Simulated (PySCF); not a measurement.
CH₂Cl₅Si₂, charge +1, singlet, at the geometry of the source list (a state made from the parent by changing its charge); DF-PBE0/def2-SVP (PySCF).

Input for PySCF:
```python
from pyscf import gto, scf, dft

mol = gto.Mole()
mol.atom = '''
    Cl    3.383100   -0.915500   -0.534400
    Si    1.770200    0.152800   -0.251900
    Cl    1.908900    2.093400   -0.329600
    C     0.153500   -0.733700    0.067800
    Si   -1.526800    0.316900    0.167800
    Cl   -1.216500    1.702600    1.582400
    Cl   -2.973600   -0.963500    0.642600
    Cl   -1.746700    1.138900   -1.646200
    H     0.015000   -1.497300   -0.702000
    H     0.232700   -1.294700    1.003500
'''
mol.basis = 'def2-svp'
mol.charge = 1
mol.spin = 0
mol.verbose = 4
mol.build()

mf = dft.RKS(mol)
mf.xc = 'pbe0'
mf.DIIS = scf.EDIIS
mf = mf.density_fit(auxbasis='def2-universal-jkfit')
mf.kernel()
```

Predict the main parts of the log of this PySCF run.


```
PySCF version 2.14.0

[INPUT] verbose = 4
[INPUT] num. atoms = 10
[INPUT] num. electrons = 120
[INPUT] charge = 1
[INPUT] spin (= nelec alpha-beta = 2S) = 0
[INPUT] symmetry False subgroup None
[INPUT] Mole.unit = angstrom
[INPUT] Symbol           X                Y                Z      unit          X                Y                Z       unit  Magmom
[...]
nuclear repulsion = 1036.03693706727
number of shells = 68
number of NR pGTOs = 290
number of NR cGTOs = 150
basis = def2-svp
ecp = {}

******** <class 'pyscf.df.df_jk.DFRKS'> ********
method = DFRKS
initial guess = minao
damping factor = 0
level_shift factor = 0
DIIS = <class 'pyscf.scf.diis.EDIIS'>
diis_start_cycle = 1
diis_space = 8
diis_damp = 0
SCF conv_tol = 1e-09
SCF conv_tol_grad = None
SCF max_cycles = 50
direct_scf = False
XC library pyscf.dft.libxc version 7.1.2
    S. Lehtola, C. Steigemann, M. J. T. Oliveira, and M. A. L. Marques,  SoftwareX 7, 1–5 (2018)
XC functionals = pbe0
    C. Adamo and V. Barone,  J. Chem. Phys. 110, 6158 (1999)
    M. Ernzerhof and G. E. Scuseria,  J. Chem. Phys. 110, 5029 (1999)
radial grids:
    Treutler-Ahlrichs [JCP 102, 346 (1995); DOI:10.1063/1.469408] (M4) radial grids

becke partition: Becke, JCP 88, 2547 (1988); DOI:10.1063/1.454033
pruning grids: <function nwchem_prune>
grids dens level: 3
symmetrized grids: False
atomic radii adjust function: <function treutler_atomic_radii_adjust>
small_rho_cutoff = 0
Set gradient conv threshold to 3.16228e-05
Initial guess from minao.
tot grids = 166496
******** <class 'pyscf.df.df.DF'> ********
auxbasis = def2-universal-jkfit
init E= -2918.56942918014
[...]
cycle= 1 E= -2917.16490726741  delta_E=  1.4  |g|= 0.597  |ddm|= 3.59
[...]
cycle= 2 E= -2917.07694348836  delta_E= 0.088  |g|= 0.834  |ddm|= 1.87
[...]
cycle= 3 E= -2917.2731765883  delta_E= -0.196  |g|= 0.149  |ddm|= 1.21
[...]
cycle= 4 E= -2917.27317604621  delta_E= 5.42e-07  |g|= 0.149  |ddm|= 8.85e-06
[...]
cycle= 5 E= -2917.27317604154  delta_E= 4.67e-09  |g|= 0.149  |ddm|= 7.63e-08
[...]
cycle= 6 E= -2917.27317604151  delta_E= 2.77e-11  |g|= 0.149  |ddm|= 4.94e-10
[...]
cycle= 7 E= -2917.27317606133  delta_E= -1.98e-08  |g|= 0.149  |ddm|= 3.24e-07
[...]
cycle= 8 E= -2917.27317600065  delta_E= 6.07e-08  |g|= 0.149  |ddm|= 9.91e-07
[...]
cycle= 9 E= -2917.2731760412  delta_E= -4.06e-08  |g|= 0.149  |ddm|= 6.62e-07
[...]
cycle= 10 E= -2917.25759361023  delta_E= 0.0156  |g|= 0.273  |ddm|= 0.231
[...]
cycle= 11 E= -2917.26317540646  delta_E= -0.00558  |g|= 0.236  |ddm|= 0.605
[...]
cycle= 12 E= -2917.27700533145  delta_E= -0.0138  |g|= 0.097  |ddm|= 0.32
[...]
cycle= 13 E= -2917.2770053312  delta_E= 2.53e-10  |g|= 0.097  |ddm|= 9.36e-08
[...]
cycle= 14 E= -2917.27700533038  delta_E= 8.19e-10  |g|= 0.097  |ddm|= 3.1e-07
[...]
cycle= 15 E= -2917.27700533195  delta_E= -1.57e-09  |g|= 0.097  |ddm|= 5.93e-07
[...]
cycle= 16 E= -2917.27700533125  delta_E= 6.99e-10  |g|= 0.097  |ddm|= 2.63e-07
[...]
cycle= 17 E= -2917.27700533178  delta_E= -5.31e-10  |g|= 0.097  |ddm|= 1.96e-07
[...]
cycle= 18 E= -2917.27700533182  delta_E= -4e-11  |g|= 0.097  |ddm|= 1.98e-08
[...]
cycle= 19 E= -2917.27526289157  delta_E= 0.00174  |g|= 0.122  |ddm|= 0.205
[...]
cycle= 20 E= -2917.27688308428  delta_E= -0.00162  |g|= 0.097  |ddm|= 0.241
[...]
cycle= 21 E= -2917.27960912931  delta_E= -0.00273  |g|= 0.0126  |ddm|= 0.107
[...]
cycle= 22 E= -2917.27960912869  delta_E= 6.26e-10  |g|= 0.0126  |ddm|= 9.97e-08
[...]
cycle= 23 E= -2917.27960912866  delta_E= 3.09e-11  |g|= 0.0126  |ddm|= 4.71e-09
[...]
cycle= 24 E= -2917.27960912849  delta_E= 1.67e-10  |g|= 0.0126  |ddm|= 2.82e-08
[...]
cycle= 25 E= -2917.27960912811  delta_E= 3.8e-10  |g|= 0.0126  |ddm|= 8.45e-08
[...]
cycle= 26 E= -2917.279609128  delta_E= 1.04e-10  |g|= 0.0126  |ddm|= 1.53e-07
[...]
cycle= 27 E= -2917.27850867214  delta_E= 0.0011  |g|= 0.0639  |ddm|= 0.0559
[...]
cycle= 28 E= -2917.27867059713  delta_E= -0.000162  |g|= 0.0577  |ddm|= 0.113
[...]
cycle= 29 E= -2917.27916307931  delta_E= -0.000492  |g|= 0.0411  |ddm|= 0.106
[...]
cycle= 30 E= -2917.27962701999  delta_E= -0.000464  |g|= 0.00974  |ddm|= 0.0353
[...]
cycle= 31 E= -2917.27962702267  delta_E= -2.69e-09  |g|= 0.00974  |ddm|= 1.12e-06
[...]
cycle= 32 E= -2917.27962702006  delta_E= 2.61e-09  |g|= 0.00974  |ddm|= 1.13e-06
[...]
cycle= 33 E= -2917.27962701858  delta_E= 1.48e-09  |g|= 0.00974  |ddm|= 6.46e-07
[...]
cycle= 34 E= -2917.27962701996  delta_E= -1.38e-09  |g|= 0.00974  |ddm|= 7.42e-07
[...]
cycle= 35 E= -2917.27962701966  delta_E= 3.01e-10  |g|= 0.00974  |ddm|= 2.55e-07
[...]
cycle= 36 E= -2917.27940470155  delta_E= 0.000222  |g|= 0.0298  |ddm|= 0.0367
[...]
cycle= 37 E= -2917.27943448657  delta_E= -2.98e-05  |g|= 0.0272  |ddm|= 0.0559
[...]
cycle= 38 E= -2917.2796169083  delta_E= -0.000182  |g|= 0.0114  |ddm|= 0.0421
[...]
cycle= 39 E= -2917.27962517507  delta_E= -8.27e-06  |g|= 0.0101  |ddm|= 0.00162
[...]
cycle= 40 E= -2917.27962517414  delta_E= 9.34e-10  |g|= 0.0101  |ddm|= 3.27e-07
[...]
cycle= 41 E= -2917.27962517566  delta_E= -1.52e-09  |g|= 0.0101  |ddm|= 4.21e-07
[...]
cycle= 42 E= -2917.27962517458  delta_E= 1.07e-09  |g|= 0.0101  |ddm|= 1.98e-07
[...]
cycle= 43 E= -2917.27962517414  delta_E= 4.39e-10  |g|= 0.0101  |ddm|= 9.88e-08
[...]
cycle= 44 E= -2917.27962517474  delta_E= -6e-10  |g|= 0.0101  |ddm|= 2.93e-07
[...]
cycle= 45 E= -2917.27961623829  delta_E= 8.94e-06  |g|= 0.0115  |ddm|= 0.0164
[...]
cycle= 46 E= -2917.2796194646  delta_E= -3.23e-06  |g|= 0.0108  |ddm|= 0.0247
[...]
cycle= 47 E= -2917.27965441899  delta_E= -3.5e-05  |g|= 0.000519  |ddm|= 0.0135
[...]
cycle= 48 E= -2917.27965441895  delta_E= 4e-11  |g|= 0.000519  |ddm|= 2.65e-07
[...]
cycle= 49 E= -2917.27965441894  delta_E= 5.91e-12  |g|= 0.000519  |ddm|= 5.03e-08
[...]
cycle= 50 E= -2917.27965441892  delta_E= 2.14e-11  |g|= 0.000519  |ddm|= 1.24e-07
SCF not converged.
SCF energy = -2917.27965441892
```

Convergence was not reached.
